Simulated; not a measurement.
Question: The mean radii <r> (bohr) of the occupied orbitals of an atom or ion are listed with their occupations. Method: scalar-relativistic Kohn-Sham, PBE, spin-polarised, spherical densities, point nucleus; computed with a radial shooting solver on a logarithmic mesh with Libxc functionals.

orbital  occ.      <r>
1s up       1  0.01176
1s down     1  0.01176
2s up       1  0.04938
2s down     1  0.04938
2p up       3  0.04751
2p down     3  0.04751
3s up       1   0.1278
3s down     1   0.1278
3p up       3   0.1346
3p down     3   0.1346
3d up       5   0.1231
3d down     5   0.1231
4s up       1   0.2742
4s down     1   0.2742
4p up       3   0.3001
4p down     3   0.3001
4d up       5   0.3100
4d down     5   0.3099
4f up       7   0.2990
4f down     7   0.2989
5s up       1   0.5531
5s down     1   0.5516
5p up       3   0.6262
5p down     3   0.6241
5d up       5   0.7094
5d down     5   0.7068
6s up       1    1.091
6s down     1    1.096
5f up       7   0.8609
6p up       1    1.258
7s up       1    1.927

Name the element and its charge. Open shells, if any, are filled with parallel spins first.

Answer: Z = 101, mendelevium, charge +12: Md12+ in [Hg] 5f7 6p1 7s1. The 1s radius gives Z: for a bare nucleus <r> = (2 gamma + 1)/(2Z) with gamma = sqrt(1 - (Z/c)^2), 0.01164 bohr for Z = 101, and screening makes it slightly larger (0.01176 here). The occupations add up to 89, and the charge is Z minus that.

Run time: the calculation behind this needed 0.58 s of wall time on one thread (processor not recorded).
